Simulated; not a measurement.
# Cost against result

Saddle point of CH6F2Si, closed shell (CH₄F₂Si ([CH3][SiH]([F])[F]) + H₂ → SiH₂F₂ ([F][SiH2][F]) + CH₄; bonds formed: Si1–H7, C2–H6; bonds broken: Si1–C2, H6–H7), PBE0-D4/def2-TZVP structure:

```
10
angstrom
Si -0.6475 -0.3541 -0.6518
C 0.6598 0.2729 0.9041
F -0.0369 -1.2225 -1.8434
F -1.0194 -1.6027 0.3066
H -1.9518 0.3237 -0.6767
H 0.4543 0.7787 -0.3262
H 0.0251 0.9681 -1.3845
H -0.0716 0.3715 1.7040
H 1.2290 -0.6511 1.0015
H 1.3591 1.1155 0.9663
```

Barriers are electronic and count from the start structure reached by relaxing down the imaginary mode.

Basis: as named in each row; cores frozen in the correlated methods. B3LYP uses VWN-RPA correlation. Extrapolation: Hartree–Fock as exp(−7.88 √X), correlation as X^−2.97.

Times are rough, for one single point on 4 threads of a shared host (Arm Neoverse V1).

The estimate by CCSD(T) at an estimated basis limit (MP2 extrapolated from triple and quadruple zeta, plus CCSD(T) − MP2 in triple zeta) is 287.5 kJ/mol.

```csv
method,basis,time (s),barrier (kJ/mol),method less estimate
HF,STO-3G,under 1,613.1,325.6
PBE-D4,STO-3G,under 1,424.9,137.5
SPW92,def2-SVP,under 1,206.2,-81.3
PBE-D4,def2-SVP,under 1,243.6,-43.8
B3LYP-D4,6-31G,under 1,343.3,55.9
PBE0-D4,def2-SVP,under 1,258.9,-28.6
SPW92,def2-TZVPP,under 1,207.7,-79.8
PBE-D4,def2-TZVPP,1,247.1,-40.4
BLYP-D4,def2-TZVPP,2,274.8,-12.7
B3LYP-D4,def2-TZVPP,2,282.8,-4.6
BHLYP-D4,def2-TZVPP,2,300.0,12.5
PBE0-D4,def2-TZVPP,2,261.4,-26.1
CAM-B3LYP-D4,def2-TZVPP,2,285.0,-2.5
CCSD(T),def2-SVP,3,296.5,9.1
wB97M-V,def2-SVP,3,272.8,-14.7
r2SCAN-D4,def2-TZVPP,3,258.4,-29.1
r2SCAN0-D4,def2-TZVPP,3,269.0,-18.5
RPA on PBE,def2-TZVPP,3,290.1,2.6
B2PLYP,def2-TZVPP,4,288.8,1.3
PBE-QIDH,def2-TZVPP,4,277.4,-10.1
wB97X-V,def2-TZVPP,6,282.7,-4.7
wB97M-V,def2-TZVPP,6,280.2,-7.3
B97M-V,def2-TZVPP,6,265.2,-22.3
MP2,def2-QZVPP,14,288.7,1.2
CCSD(T),def2-TZVPP,75,289.7,2.3
```

All methods are single points on the PBE0-D4 structures.

T1 diagnostic: at most 0.012.

Labels in which every atom is bracketed show which atoms are joined, not bond orders.
